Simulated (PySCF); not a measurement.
Delta-SCF ions had no search for a lower state. Excitations are Tamm–Dancoff values on a coarser integration grid. The basis has no diffuse functions, so Rydberg states are missing or too high.

Z-matrix (Å, degrees):
```
Si
H 1 1.4945
C 1 1.8230 2 119.84
C 3 1.3422 1 68.40 2 103.12
H 3 1.0916 4 135.27 1 -179.89
H 4 1.0916 3 135.28 5 0.00
C 1 1.8738 2 111.59 4 154.89
H 7 1.0985 1 110.45 2 -179.85
H 7 1.1001 8 108.56 1 -121.62
H 7 1.1002 8 108.55 9 -116.76
```
Charge 0, spin multiplicity 1.

Problem. Give the dipole moment, S1 excitation (TDA), HOMO, vertical ionisation energy (Delta-SCF) and S1–T1 gap (TDA) at the level PySCF with PBE-D3(BJ)/def2-TZVP.

Solution. 
The dipole moment is 0.69 D, the S1 excitation (TDA) is 5.14 eV and the HOMO comes out as -6.01 eV. The vertical ionisation energy (Delta-SCF) is 9.23 eV. The S1–T1 gap (TDA) is 0.73 eV.
